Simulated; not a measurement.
Yb2+, 68 electrons, occupied as [Kr] 4d10 4f14 5s1.5 5p6 6s0.5 (fractional occupations, a model configuration).

All-electron calculation, Dirac Kohn-Sham, PBE, spin-unpolarised, spherical densities, point nucleus. Program: a radial shooting solver on a logarithmic mesh with Libxc functionals.

Energy parts (eV):
| part | energy |
|---|---|
| total | -382979.93 |
| kinetic | 425557.58 |
| electron-nucleus | -949965.11 |
| Hartree | 149432.17 |
| exchange-correlation | -8004.58 |

Orbitals (lengths in bohr, moments of r in powers of bohr; r(90%) holds 90 % of the orbital's charge):
| orbital | occ. | eigenvalue (eV) | r(90%) | small-component weight |
|---|---|---|---|---|
| 1s1/2 | 2 | -61187.14 | 0.0357 | 6.90e-02 |
| 2s1/2 | 2 | -10375.10 | 0.129 | 1.55e-02 |
| 2p1/2 | 2 | -9895.701 | 0.114 | 1.55e-02 |
| 2p3/2 | 4 | -8848.544 | 0.124 | 1.42e-02 |
| 3s1/2 | 2 | -2352.068 | 0.318 | 5.03e-03 |
| 3p1/2 | 2 | -2140.778 | 0.310 | 4.97e-03 |
| 3p3/2 | 4 | -1918.500 | 0.329 | 4.59e-03 |
| 3d3/2 | 4 | -1559.435 | 0.301 | 4.47e-03 |
| 3d5/2 | 6 | -1510.874 | 0.307 | 4.36e-03 |
| 4s1/2 | 2 | -477.0970 | 0.702 | 1.62e-03 |
| 4p1/2 | 2 | -391.6476 | 0.722 | 1.54e-03 |
| 4p3/2 | 4 | -341.3911 | 0.769 | 1.39e-03 |
| 4d3/2 | 4 | -201.0136 | 0.833 | 1.20e-03 |
| 4d5/2 | 6 | -191.8713 | 0.851 | 1.16e-03 |
| 5s1/2 | 1.5 | -72.7460 | 1.74 | 3.27e-04 |
| 5p1/2 | 2 | -49.4534 | 1.98 | 2.57e-04 |
| 5p3/2 | 4 | -43.1535 | 2.15 | 2.21e-04 |
| 4f5/2 | 6 | -21.6451 | 1.32 | 7.14e-04 |
| 4f7/2 | 8 | -20.3154 | 1.36 | 6.94e-04 |
| 6s1/2 | 0.5 | -16.3788 | 4.57 | 5.08e-05 |

The highest occupied level is 6s1/2 at -16.379 eV. Summed over all electrons, <r^2> = 40.06 bohr^2, which gives a Langevin (diamagnetic) susceptibility term of -31.7 x 10^-6 cm^3/mol. The density falls to 0.001 e/bohr^3 at r = 3.75 bohr.

The run behind this needed 0.14 s of wall time on one thread (processor not recorded).
